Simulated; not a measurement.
Reaction (ligand exchange at a B–C bond): `CBC(C)N` + `CC(=O)O` → `CBOC(C)=O` + `CCN`

Calculated with an electronic-structure code (gas phase, PBE0-D4/def2-TZVP geometries, no zero-point term in ΔE). CCSD(T)/CBS is the MP2 limit (def2-TZVPP, def2-QZVPP) plus CCSD(T) − MP2 in def2-TZVPP, frozen cores. Functionals use def2-TZVPP. B3LYP here is the variant with VWN-RPA as its local correlation; programs differ in this. Each species was taken in one conformer, which may not be the lowest.

| level | ΔE (kcal/mol) | difference from CCSD(T)/CBS |
| --- | --- | --- |
| PBE0-D4 | -26.1 | 1.4 |
| B3LYP-D4 | -28.1 | -0.6 |
| ωB97M-V | -27.1 | 0.4 |
| B2PLYP | -28.8 | -1.3 |
| PBE | -26.3 | 1.2 |
| r2SCAN | -27.2 | 0.3 |
| PBE0 | -26.7 | 0.8 |
| HF/def2-TZVPP | -31.4 | -3.9 |
| SCS-MP2/def2-TZVPP | -28.4 | -0.9 |
| CCSD/def2-TZVPP | -28.2 | -0.7 |
| CCSD(T)/def2-TZVPP | -27.9 | -0.4 |
| HF/def2-QZVPP | -31.6 | -4.1 |
| SCS-MP2/def2-QZVPP | -28.2 | -0.7 |
| HF/CBS(def2) | -31.6 | -4.1 |
| MP2/CBS(def2) | -27.0 | 0.5 |
| CCSD/CBS(def2) | -27.8 | -0.3 |
| CCSD(T)/CBS | -27.5 | 0 |

Largest T1 diagnostic among the species: 0.015.

The D4 term adds +1.1 kcal/mol with B3LYP and +0.6 kcal/mol with PBE0; it sums over pairs of atoms, weighted by their polarisabilities, and B3LYP, whose exchange is more repulsive, gets the larger term. In def2-TZVPP, CCSD(T) changes the Hartree–Fock value by +3.5 kcal/mol (the triples alone add +0.3 kcal/mol) and MP2 changes it by +4.0 kcal/mol.

CCSD(T)/CBS has its own doubt, a few kJ/mol and more with outer-core shells, so smaller differences from it don't rank the levels.

Wall times of runs on species here (8 to 15 atoms): PBE0-D4/def2-TZVPP single point (4 runs), 1.1 to 3.4 s each; B97M-V/def2-TZVPP single point (3 runs), 3.1 to 3.9 s each; PBE0-D4/def2-TZVP relaxation (4 runs), 7.5 to 53 s each; CCSD(T)/def2-TZVPP single point (4 runs), 15 s to 15 min each. They ran on 2 to 4 threads of Arm Neoverse V1 or Intel Xeon 6975P-C (where recorded). Some hosts were shared with other jobs. The program was a development build.
